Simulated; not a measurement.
Program: an electronic-structure code. Geometries: PBE0-D4/def2-TZVP. ΔE: electronic, gas phase. CCSD(T)/CBS is the MP2 limit (def2-TZVPP, def2-QZVPP) plus CCSD(T) − MP2 in def2-TZVPP, frozen cores. This one scheme is used for every species. For Ge, Se outer-core shells are correlated without core-valence functions, which leaves a few kJ/mol of doubt a bond. Scalar relativity is left out up to krypton. One conformer a species, not always the lowest.

Consider the substitution at a C–Se bond: `C=C[Se][GeH3]` + `C#CO` → `C#COC=C` + `[GeH3][SeH]`.

```csv
species,CCSD(T)/CBS(def2) energy (Eh)
`C=C[Se][GeH3]`,-4556.51530
`C#CO`,-152.38380
`C#COC=C`,-229.66008
`[GeH3][SeH]`,-4479.23116
```

Problem. Work out ΔE.

Solution. ΔE = (-229.66008) + (-4479.23116) − (-4556.51530) − (-152.38380) = 0.00786 Eh = +4.9 kcal/mol.

Largest T1 diagnostic among the species: 0.013.

In def2-TZVPP, CCSD(T) changes the Hartree–Fock value by +3.0 kcal/mol (the triples alone add +0.3 kcal/mol) and MP2 changes it by +4.5 kcal/mol. The D4 term adds +0.9 kcal/mol with B3LYP and +0.5 kcal/mol with PBE0; it sums over pairs of atoms, weighted by their polarisabilities, and B3LYP, whose exchange is more repulsive, gets the larger term.

B3LYP here is the variant with VWN-RPA as its local correlation; programs differ in this.

Wall-clock times of runs on species here (5 to 10 atoms): PBE0-D4/def2-TZVPP single point (4 runs), 0.45 to 4.2 s each on 2 to 4 threads; PBE0-D4/def2-TZVP vibrational analysis (3 runs), 10 s to 3.2 min each on 4 threads. They ran on Arm Neoverse N1 or Arm Neoverse V2 (where recorded). Some hosts were shared with other jobs. The program was a development build.
